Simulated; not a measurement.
Ag(pzH)Me (C₄H₇AgN₂). Total charge 0; triplet. Geometry PBE-D4/def2-SVP, that of the neutral singlet; atoms count from 1.

| atom | x (Å) | y (Å) | z (Å) |
| --- | --- | --- | --- |
| Ag1 | 0.852 | -0.761 | 1.159 |
| N2 | -0.391 | 0.163 | -0.363 |
| C3 | -1.630 | -0.104 | -0.808 |
| C4 | -2.001 | 0.800 | -1.830 |
| C5 | -0.899 | 1.641 | -1.979 |
| N6 | 0.032 | 1.219 | -1.083 |
| H7 | -2.195 | -0.935 | -0.371 |
| H8 | -2.942 | 0.837 | -2.386 |
| H9 | -0.711 | 2.491 | -2.643 |
| H10 | 0.965 | 1.596 | -0.906 |
| C11 | 2.060 | -1.613 | 2.597 |
| H12 | 2.311 | -0.879 | 3.391 |
| H13 | 3.007 | -1.982 | 2.152 |
| H14 | 1.542 | -2.473 | 3.071 |

In the def2 sets Ag takes a core potential; there is no spin–orbit coupling. At PBE0-D4/def2-TZVP a singlet of charge 0 lies 4.38 eV below the triplet at the same geometry.

(1) Estimate the Mulliken populations from the PBE0/def2-TZVP orbitals of the program.

(2) Where does the spin sit?

(3) And the Mayer bond orders between heavy atoms (over 0.3)?

Answers

(1) 
```json
{"atom": "Ag1", "charge (e)": "0.23", "spin (α − β)": "0.16", "d electrons": "9.73"}
{"atom": "N2", "charge (e)": "-0.06", "spin (α − β)": "0.60", "d electrons": "–"}
{"atom": "C3", "charge (e)": "-0.18", "spin (α − β)": "0.39", "d electrons": "–"}
{"atom": "C4", "charge (e)": "-0.12", "spin (α − β)": "-0.16", "d electrons": "–"}
{"atom": "C5", "charge (e)": "-0.11", "spin (α − β)": "0.71", "d electrons": "–"}
{"atom": "N6", "charge (e)": "-0.18", "spin (α − β)": "0.24", "d electrons": "–"}
{"atom": "H7", "charge (e)": "0.14", "spin (α − β)": "-0.02", "d electrons": "–"}
{"atom": "H8", "charge (e)": "0.14", "spin (α − β)": "0.00", "d electrons": "–"}
{"atom": "H9", "charge (e)": "0.15", "spin (α − β)": "-0.04", "d electrons": "–"}
{"atom": "H10", "charge (e)": "0.25", "spin (α − β)": "-0.02", "d electrons": "–"}
{"atom": "C11", "charge (e)": "-0.65", "spin (α − β)": "0.16", "d electrons": "–"}
{"atom": "H12", "charge (e)": "0.13", "spin (α − β)": "0.00", "d electrons": "–"}
{"atom": "H13", "charge (e)": "0.13", "spin (α − β)": "0.00", "d electrons": "–"}
{"atom": "H14", "charge (e)": "0.13", "spin (α − β)": "0.00", "d electrons": "–"}
```
Mulliken values depend strongly on the basis.

(2) Summed by element: Ag 0.16, N 0.83, C 1.09, H -0.08, of 2 unpaired in all. Largest on single atoms: C5 0.71, N2 0.60, C3 0.39.

(3) Ag1–N2 0.54 (2.17 Å); Ag1–C11 0.80 (2.06 Å); N2–C3 1.04 (1.34 Å); N2–N6 1.02 (1.35 Å); C3–C4 1.62 (1.41 Å); C4–C5 1.29 (1.39 Å); C5–N6 1.00 (1.36 Å).
